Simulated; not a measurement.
One composition, many first guesses: S2Si3. Multiplicity 1 throughout.

A. planar ring, atoms in the order S-Si-Si-S-Si
B. zigzag chain, atoms in the order Si-S-S-Si-Si
C. planar ring, atoms in the order Si-S-Si-S-Si
D. linear chain, atoms in the order Si-Si-S-Si-S
E. square pyramid, atoms in the order Si-S-Si-Si-S

**Question.** From which guess does PBE-D3(BJ)/def2-TZVP, restricted as run reach the lowest energy?

**Answer.** E (final structure: three-dimensional, 6 bonds (2 S with 3 neighbours, 3 Si with 2 neighbours); C2v).

|  | first stationary point | final structure | point group | ΔE (kcal/mol) |
|---|---|---|---|---|
| A | saddle of order 1 or more (C2v; mode on Si/S) | planar, 6 bonds (1 S with 2 neighbours, 1 S with 3 neighbours, 2 Si with 2 neighbours, 1 Si with 3 neighbours) | Cs | 30.6 |
| B | minimum | planar, 6 bonds (1 S with 2 neighbours, 1 S with 3 neighbours, 2 Si with 2 neighbours, 1 Si with 3 neighbours) | Cs | 30.6 |
| C | saddle of order 1 or more (C2v; mode on Si/S) | planar, 6 bonds (1 S with 2 neighbours, 1 S with 3 neighbours, 2 Si with 2 neighbours, 1 Si with 3 neighbours) | Cs | 30.6 |
| D | minimum | network as at the start; a bent chain Si–Si–S–Si–S | Cs | 87.9 |
| E | minimum | three-dimensional, 6 bonds (2 S with 3 neighbours, 3 Si with 2 neighbours) | C2v | 0.0 |

A symmetric start tends to keep its symmetry and may stop on a saddle point; such points were followed down their imaginary modes. ΔE is the electronic energy of the final structure above the lowest one found. Bonds are judged by distance (1.2 times the sum of covalent radii, 1.32 for bridging hydrogen, 1.5 where pieces are held stiffly; atoms across a flat four-ring of two O, N, S or halogen bridges, and doubly bridged s-block atoms, are not joined). In E's final structure one Si also lies within bonding distance of the other two, across folded Si2S2 rings; these two Si–Si contacts are left out of its bond and neighbour counts. These are local relaxations, not a global search.
The multiplicity was held at 1; other spin states were not compared, and one may lie lower.
D: The run left the line of its start without a push: numerical noise or an electronic solution of lower symmetry bent it.
